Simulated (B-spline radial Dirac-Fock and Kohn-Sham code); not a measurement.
# U⁹⁺: scattering cross sections and density moments

System: uranium as U⁹⁺, [Xe] 4f14 5d10 6s2 6p3.

Level of theory: Dirac-Fock orbitals of the configuration average with a finite nucleus; a B-spline atomic structure program.

* Sum of ⟨r⟩: 36.04 bohr
* Sum of ⟨r²⟩: 30.21 bohr²
* Sum of ⟨1/r⟩: 781.73 per bohr
* Langevin diamagnetic susceptibility: -23.9 × 10⁻⁶ cm³/mol
* Lamb shielding (α²/3)Σ⟨1/r⟩: 13880 ppm

Coherent scattering is the Thomson cross section weighted by f₀², without anomalous dispersion; incoherent scattering is Klein-Nishina weighted by S. The Lamb formula is the non-relativistic shielding expression. Electron correlation is left out.

```tsv
hν (keV)	coherent (b)	incoherent (b)	incoherent per electron (b)
1	4505	0.4529	0.00546
2	4292	1.617	0.0195
8.0478	2522	10.18	0.123
10	2132	12.46	0.150
20	1052	20.90	0.252
30	621.4	25.73	0.310
500	5.520	23.24	0.280
1000	1.459	17.30	0.208
```

Incoherent scattering overtakes coherent scattering between 30 and 500 keV.

Values without a named source are computed, but for edge energies of neutral atoms, which are taken from tables.
